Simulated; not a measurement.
Fractional charge and spin in the 6s shell of neptunium: the spin-up occupation runs from 0 to 1 and the spin-down occupation from 0 to 1; the fullest corner is Np2+, [Xe] 4f14 5d10 5f(up 2.5, down 2.5) 6p6 6s(up 1, down 1). All-electron calculation, scalar-relativistic Kohn-Sham, PBE, spin-polarised, spherical densities, finite nucleus; Fermi nuclear charge, rms radius of each element as measured or else 0.836 A^(1/3) + 0.57 fm. Program: a radial shooting solver on a logarithmic mesh with Libxc functionals. Energy (eV) minus the two flat planes that join the four corners (they meet along the diagonal where the two added fractions sum to one electron); zero is where a piecewise linear energy would lie.

down \ up       0     0.5       1
0           0.000  -1.637   0.000
0.5        -1.637   0.206  -1.523
1           0.000  -1.523   0.000

Corners above the fullest one (they belong to Np3+ and the next ion): (up 1, down 0) 66.117 eV, (up 0, down 1) 66.117 eV, (up 0, down 0) 145.72 eV. With half an added electron in each spin the energy lies 0.206 eV from the planes, and with half an added electron in spin up alone -1.637 eV. The planes are only a guide here: the flat-plane condition holds for ground states with one frontier orbital, while this shell lies below other occupied shells, so the corners above the fullest one are inner-hole states and not the ground states of those ions.

Timing: 6 timed runs behind this needed 0.24 to 0.25 s of wall time each (median 0.24 s), on one thread (processor not recorded).
